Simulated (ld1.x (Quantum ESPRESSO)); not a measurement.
**neptunium: what ld1.x (Quantum ESPRESSO) 7.5 does with a changed input**

Command:

```bash
ld1.x < Np.in > Np.out
```

Input:

```
&input
   title='Np', zed=93., rel=1, dft='PZ', iswitch=3,
   config='[Rn] 5f4 6d1 7s1.75 7p0.25',
   nld=4, rlderiv=5.10, eminld=-6.0, emaxld=5.0, deld=0.02
 /
 &inputp
   pseudotype=3, lpaw=.true., tm=.true., lloc=-1, rcloc=2.45,
   nlcc=.true., new_core_ps=.true.,
   which_augfun='BESSEL', rmatch_augfun=1.10,
   file_pseudopw='Np.UPF', file_wfcaegen='ae.wfc', file_wfcncgen='nc.wfc', file_beta='beta', file_chi='chi', file_wfcusgen='us.wfc'
 /
8
6S  1  0   2.00   0.00  2.00  2.65  0.0
7S  2  0   1.75   0.00  2.00  2.65  0.0
6P  2  1   6.00   0.00  2.80  3.40  0.0
7P  3  1   0.25   0.00  2.80  3.40  0.0
6D  3  2   1.00   0.00  3.95  4.70  0.0
6D  3  2   0.00   3.65  3.95  4.70  0.0
5F  4  3   4.00   0.00  0.95  1.30  0.0
5F  4  3   0.00   0.00  0.95  1.30  0.0
 &test
   configts(1)='5f4 6s2 6p6 6d1 7s1.75 7p0.25'
 /
```

This is an input that runs to its end, with one change: energy 0.00 typed for the extra wave 5F. The unchanged file is no sound one. The ghost test of this file was not conclusive. Its overlap operator is not positive definite in a basis up to 400 Ry (lowest eigenvalue p -0.33), so the file is unfit for use: the generalised eigenproblem breaks down once the basis is large enough, and its test numbers describe a broken file.

Task: How does the run end?

Result: The program refuses the input: "ld1_setup: mismatched all-electron/pseudo occupations".

```
Program LD1 v.7.5

 %%%%%%%%%%%%%%%%%%%%%%%%%%%%%%%%%%%%%%%%%%%%%%%%%%%%%%%%%%%%%%%%%%%%%%%%%%%%%%
     Error in routine ld1_setup (8):
     mismatched all-electron/pseudo occupations
 %%%%%%%%%%%%%%%%%%%%%%%%%%%%%%%%%%%%%%%%%%%%%%%%%%%%%%%%%%%%%%%%%%%%%%%%%%%%%%

     stopping ...
```
